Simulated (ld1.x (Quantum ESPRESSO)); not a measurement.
## Scattering properties, TM potential for strontium

```
Element                 : Sr (Z = 38)
Generator               : ld1.x (Quantum ESPRESSO) 7.5
Type                    : norm-conserving Troullier–Martins (Kleinman–Bylander form)
Functional              : PBE
Relativity              : scalar-relativistic
Frozen core             : [Ar] 3d10
Valence charge          : 10
Reference configuration : 4s2 4p6 4d0 5s1 5p0 (charge +1)
Partial waves           : 4s (bound): rc 1.25 bohr; 4p (bound): rc 1.65 bohr; 4d (bound, empty): rc 2.10 bohr
Local potential         : all-electron potential smoothed inside 1.05 bohr (lloc = -2)
Core correction         : a·sin(br)/r model core inside 1.25 bohr
```

Occupied shells without a wave of their own: 5s. They enter only through the test configuration that unscreens the potential, and ld1.x also counts them in the model core charge.

The phase is arctan(r·u′/u) with u = r·R(r), unwrapped; energies in Ry, scanned from -5 to 5 Ry. A pole is an energy at which the radial function vanishes at the test radius. The pseudo phase is shifted by a multiple of π to meet the all-electron one at the reference energy, and phase errors are pseudo minus all-electron; the curves can meet again beyond the range given. Levels narrower than the energy grid can be missing from the lists of poles.

Problem. For each channel, where are the poles, and over which energies does the pseudopotential scatter like the atom?

Solution.

| channel | radius (bohr) | reference energy (Ry) | poles, all-electron | poles, pseudo | unbroken range about the reference energy with phases within 0.05 rad | phase error 1 Ry above the reference energy (rad) |
| --- | --- | --- | --- | --- | --- | --- |
| s | 2.30 | -3.47 | -3.06 | -3.06, 2.48 | below -0.2 | -0.002 |
| p | 2.30 | -2.14 | -1.43 | -1.43 | below 1.4 | -0.002 |
| d | 2.30 | -0.50 | 1.27 | 1.25 | below 3.7 | -0.002 |

ld1.x takes every shell without a wave as core, so the model core holds the 5s electrons as well and exchange and correlation see them twice. This cancels in the reference configuration, but the file is broken for other ones, and its errors say nothing about a proper core correction.

Phases in the d channel:

| E (Ry) | all-electron | pseudo |
| --- | --- | --- |
| -5.00 | 1.356 | 1.356 |
| -4.74 | 1.349 | 1.349 |
| -4.48 | 1.341 | 1.341 |
| -4.22 | 1.332 | 1.332 |
| -3.96 | 1.322 | 1.321 |
| -3.70 | 1.310 | 1.310 |
| -3.44 | 1.297 | 1.296 |
| -3.18 | 1.281 | 1.280 |
| -2.92 | 1.262 | 1.262 |
| -2.66 | 1.240 | 1.239 |
| -2.40 | 1.211 | 1.211 |
| -2.14 | 1.175 | 1.175 |
| -1.88 | 1.127 | 1.126 |
| -1.62 | 1.059 | 1.058 |
| -1.36 | 0.957 | 0.956 |
| -1.10 | 0.787 | 0.787 |
| -0.84 | 0.480 | 0.479 |
| -0.58 | -0.062 | -0.062 |
| -0.32 | -0.668 | -0.668 |
| -0.06 | -1.050 | -1.051 |
| 0.20 | -1.258 | -1.259 |
| 0.46 | -1.381 | -1.382 |
| 0.72 | -1.462 | -1.464 |
| 0.98 | -1.520 | -1.523 |
| 1.24 | -1.566 | -1.569 |
| 1.50 | -1.604 | -1.608 |
| 1.76 | -1.637 | -1.642 |
| 2.02 | -1.668 | -1.674 |
| 2.28 | -1.697 | -1.705 |
| 2.54 | -1.728 | -1.738 |
| 2.80 | -1.760 | -1.774 |
| 3.06 | -1.796 | -1.815 |
| 3.32 | -1.838 | -1.864 |
| 3.58 | -1.890 | -1.928 |
| 3.84 | -1.957 | -2.016 |
| 4.10 | -2.050 | -2.146 |
| 4.36 | -2.186 | -2.355 |
| 4.62 | -2.401 | -2.709 |
| 4.88 | -2.751 | -3.232 |

Timing: the calculation behind this took 2.3 s on one thread (processor not recorded).
